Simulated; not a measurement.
Reactions of CH8BNSSi (`N[SiH2]CBS`).

Calculated with an electronic-structure code (gas phase, PBE0-D4/def2-TZVP geometries, no zero-point term in ΔE). CCSD(T)/CBS is the MP2 limit (def2-TZVPP, def2-QZVPP) plus CCSD(T) − MP2 in def2-TZVPP, frozen cores. This one scheme is used for every species. Functionals use def2-TZVPP. B3LYP here is the variant with VWN-RPA as its local correlation; programs differ in this. For Ge, Se outer-core shells are correlated without core-valence functions, which leaves a few kJ/mol of doubt a bond. Scalar relativity is left out up to krypton. One conformer a species, not always the lowest.

```csv
reaction,B3LYP-D4 (eV),CCSD/CBS(def2) (eV),B2PLYP (eV)
`N[SiH2]CBS` + `[CH3][AlH][OH]` → `[CH3][AlH][BH]S` + `N[SiH2]CO`,3.08,3.14,3.13
`N[SiH2]CBS` + `OBF` → `N[SiH2]OBF` + `CBS`,-0.95,-0.98,-1.01
`N[SiH2]CBS` + `[OH][Ge][F]` → `O[SiH2]CBS` + `[NH2][Ge][F]`,-0.10,-0.14,-0.13
`N[SiH2]CBS` + `[SiH3]OP` → `N[SiH2]OP` + `[SiH3]CBS`,-0.17,-0.18,-0.19
`N[SiH2]CBS` + `[SiH3][SeH]` → `N[SiH2][Se][SiH3]` + `CBS`,-0.62,-0.64,-0.63
`N[SiH2]CBS` + `C[CH2][Al]([NH2])[F]` → `N[SiH2][Al]([NH2])[F]` + `CCCBS`,0.61,0.60,0.62
`N[SiH2]CBS` + silanol → `[SiH3]OBS` + `C[SiH2]N`,-1.03,-1.00,-1.05
`N[SiH2]CBS` + `NB(O)O` → `OB(O)BS` + `NC[SiH2]N`,2.25,2.28,2.25
`N[SiH2]CBS` + ethanol → `CCOBS` + `C[SiH2]N`,-1.11,-1.09,-1.16
`N[SiH2]CBS` + `ClBCl` → `SBCl` + `N[SiH2]CBCl`,0.03,0.01,0.01
```

Question: Give the CCSD(T)/CBS values in the same order. (An estimate is asked.)

Answer: the program gave: 3.14, -0.93, -0.13, -0.18, -0.64, 0.61, -0.97, 2.26, -1.07, 0.03 eV.

Largest T1 diagnostic: 0.015, for `OB(O)BS`.

Wall times of runs on species here (4 to 14 atoms): PBE0-D4/def2-TZVPP single point (29 runs), 0.65 to 4.9 s each; PBE0-D4/def2-TZVP vibrational analysis (20 runs), 13 s to 3.5 min each. They ran on 2 to 4 threads of various AMD EPYC, Arm Neoverse and Intel Xeon processors (where recorded). Some hosts were shared, and the program was a development build.
